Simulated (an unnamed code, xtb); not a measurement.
**Two isomers of C5H8N2O**

We compare X, `OCCc1ncc[nH]1`, a singlet, with Y, `N#CCCCC(N)=O`, a singlet. Both are isolated molecules in the gas phase, relaxed with B3LYP-D3(BJ)/def2-SVP; the shapes shown needn't be the lowest conformers.

X (Å):

```xyz
16

C     0.1143   -0.9958   -1.6729
C     0.9842   -0.4921   -0.5094
C     0.2764   -0.6398    0.8019
C    -1.2720   -0.7406    2.3100
C    -0.0833   -0.9116    2.9797
N    -1.0338   -0.5715    0.9668
N     0.8925   -0.8453    2.0034
O    -1.0759   -0.2719   -1.7966
H    -1.5018   -0.3131   -0.9167
H     0.6769   -0.8845   -2.6147
H    -0.0662   -2.0832   -1.5298
H     1.9438   -1.0365   -0.4836
H     1.2176    0.5738   -0.6850
H    -2.2797   -0.7305    2.7210
H     0.1514   -1.0735    4.0280
H     1.8901   -0.9382    2.1494
```

Y (Å):

```xyz
16

C    -0.9592   -2.6899   -0.7562
C    -0.3752   -1.8481   -1.8018
C     0.8747   -1.0859   -1.3219
C     0.6191   -0.1966   -0.1084
C    -0.3432    0.9522   -0.4107
N    -1.3962   -3.3266    0.1081
N    -0.7604    1.6522    0.6800
O    -0.6961    1.2325   -1.5440
H    -1.1334   -1.1242   -2.1387
H    -0.1260   -2.4854   -2.6655
H     1.2214   -0.4630   -2.1593
H     1.6747   -1.8039   -1.0833
H     1.5694    0.2451    0.2382
H     0.2294   -0.7905    0.7365
H    -0.5092    1.3860    1.6223
H    -1.4072    2.4196    0.5418
```

Quicker runs give these differences E(Y) − E(X): GFN2-xTB +0.879 eV; HF/STO-3G +0.146 eV (at GFN2-xTB geometries); r2SCAN-D4/def2-SVP −0.170 eV (at GFN2-xTB geometries).

**Question.** Estimate which is lower in electronic energy at CCSD(T)/def2-SVP + ΔMP2/def2-TZVPP, and by roughly how much.

**Answer.** The CCSD(T)/def2-SVP + ΔMP2/def2-TZVPP calculation puts structure Y lower, by 0.459 eV.

The same difference at several levels:

```json
{"level": "GFN2-xTB", "geometry": "GFN2-xTB", "E(Y) − E(X) (eV)": "+0.879", "departure from the last row (eV)": "+1.338", "job, with rough time for the two": "optimisation"}
{"level": "HF/STO-3G", "geometry": "GFN2-xTB", "E(Y) − E(X) (eV)": "+0.146", "departure from the last row (eV)": "+0.605", "job, with rough time for the two": "single point, 0.36 s"}
{"level": "r2SCAN-D4/def2-SVP", "geometry": "GFN2-xTB", "E(Y) − E(X) (eV)": "−0.170", "departure from the last row (eV)": "+0.289", "job, with rough time for the two": "single point, 3.5 s"}
{"level": "B3LYP-D3(BJ)/def2-SVP", "geometry": "B3LYP-D3(BJ)/def2-SVP", "E(Y) − E(X) (eV)": "−0.296", "departure from the last row (eV)": "+0.163", "job, with rough time for the two": "optimisation, 52 s"}
{"level": "HF/def2-SVP", "geometry": "B3LYP-D3(BJ)/def2-SVP", "E(Y) − E(X) (eV)": "−0.781", "departure from the last row (eV)": "−0.322", "job, with rough time for the two": "part of the CCSD(T) run"}
{"level": "MP2/def2-SVP", "geometry": "B3LYP-D3(BJ)/def2-SVP", "E(Y) − E(X) (eV)": "−0.462", "departure from the last row (eV)": "−0.003", "job, with rough time for the two": "part of the CCSD(T) run"}
{"level": "CCSD(T)/def2-SVP", "geometry": "B3LYP-D3(BJ)/def2-SVP", "E(Y) − E(X) (eV)": "−0.517", "departure from the last row (eV)": "−0.058", "job, with rough time for the two": "single point"}
{"level": "CCSD(T)/def2-SVP + ΔMP2/def2-TZVPP", "geometry": "B3LYP-D3(BJ)/def2-SVP", "E(Y) − E(X) (eV)": "−0.459", "departure from the last row (eV)": "", "job, with rough time for the two": "single point, 91 s"}
```

As drawn, Y has 1 C≡N, 2 C–C, 1 C–N, 1 C=O, 1 N–H in place of 1 C–O, 4 C∷N, 1 C∷C, 1 O–H (∷ is an aromatic bond). Structure X has a 5-membered ring (with an aromatic ring), Y no ring.

GFN2-xTB, HF/STO-3G put the two in the other order. The largest departure from CCSD(T)/def2-SVP + ΔMP2/def2-TZVPP is that of GFN2-xTB, 1.338 eV. The last row adds to CCSD(T) the change of the MP2 difference between the two basis sets, here +0.058 eV.

With thermal terms from frequencies at re-optimised GFN2-xTB minima (ideal gas, soft modes damped towards free rotors, one conformer each, 298.15 K, 1 atm): on the last row, ΔE + ΔZPE = −0.521, ΔH = −0.478, ΔG = −0.575 eV.

The correlated steps freeze 8 core orbitals. Codes used: unnamed code, xtb 6.7.1; the last row on 4 threads of Arm Neoverse V2 on a shared host.
